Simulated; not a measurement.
Reaction (substitution at a C–C bond): `[SiH3][AlH][CH2]CCl` + H–F → `F[CH2][AlH][SiH3]` + `CCl`

Calculated with an electronic-structure code (gas phase, PBE0-D4/def2-TZVP geometries, no zero-point term in ΔE). CBS: MP2 limit from def2 TZ/QZ plus the TZ coupled-cluster correction, frozen cores. This one scheme is used for every species. DFT in def2-TZVPP. Each species was taken in one conformer, which may not be the lowest.

`[SiH3][AlH][CH2]CCl`:

```xyz
13

Si    1.775   -1.589    0.108
Al   -0.551   -1.083    0.730
C    -1.346    0.639    0.197
C    -0.444    1.548   -0.589
Cl   -1.235    3.104   -1.040
H     1.936   -1.549   -1.376
H     2.698   -0.555    0.663
H     2.253   -2.918    0.578
H    -1.457   -2.094    1.556
H    -2.258    0.420   -0.373
H    -1.691    1.139    1.110
H    -0.127    1.104   -1.533
H     0.448    1.832   -0.031
```

H–F:

```xyz
2

F    -0.448    0.091    0.048
H     0.448   -0.091   -0.048
```

`F[CH2][AlH][SiH3]`:

Cartesian coordinates in Å:
```
F -0.816 -1.916 -0.782
C 0.282 -1.873 0.085
Al 0.740 -0.008 0.582
Si -0.605 1.824 -0.342
H 0.037 -2.485 0.964
H 1.118 -2.384 -0.411
H 1.975 0.189 1.567
H -0.149 3.165 0.120
H -0.546 1.815 -1.832
H -2.035 1.672 0.049
```

`CCl`:

```xyz
5

C    -0.060    0.060    0.119
Cl    0.667   -0.671   -1.324
H    -0.795   -0.631    0.526
H    -0.538    0.994   -0.168
H     0.726    0.247    0.847
```

CCSD(T)/CBS gives +82.2 kJ/mol.

Q: Another level gave +75.3 kJ/mol. Which?
A. PBE/def2-TZVPP
B. PBE0/def2-TZVPP
C. CCSD/def2-TZVPP
D. HF/def2-TZVPP

A: C. CCSD/def2-TZVPP 75.3, PBE0 69.1, PBE 63.8, HF/def2-TZVPP 49.6 kJ/mol.

Largest T1 diagnostic among the species: 0.012.

The D4 term adds +11.0 kJ/mol with B3LYP and +6.3 kJ/mol with PBE0; it sums over pairs of atoms, weighted by their polarisabilities, and B3LYP, whose exchange is more repulsive, gets the larger term. From PBE to PBE0 (25 % exact exchange), in def2-TZVPP and without D4, ΔE moves by +5.3 kJ/mol. In def2-TZVPP, CCSD(T) changes the Hartree–Fock value by +29.5 kJ/mol (the triples alone add +3.8 kJ/mol) and MP2 changes it by +42.4 kJ/mol.

B3LYP here is the variant with VWN-RPA as its local correlation; programs differ in this.

CCSD(T)/CBS has its own doubt, a few kJ/mol and more with outer-core shells, so smaller differences from it don't rank the levels.

Wall-clock times of runs on species here (2 to 13 atoms): PBE0-D4/def2-TZVPP single point (4 runs), 0.15 to 4.9 s each on 2 to 4 threads; PBE0-D4/def2-TZVP vibrational analysis (3 runs), 1.2 s to 2.8 min each on 2 threads; PBE0-D4/def2-TZVP relaxation (4 runs), 0.76 to 36 s each on 2 to 4 threads; CCSD(T)/def2-TZVPP single point (4 runs), 0.25 s to 4.8 min each on 2 to 4 threads. The processor was Arm Neoverse V1 (where recorded). Some hosts were shared, so the times are rough. The program was a development build.
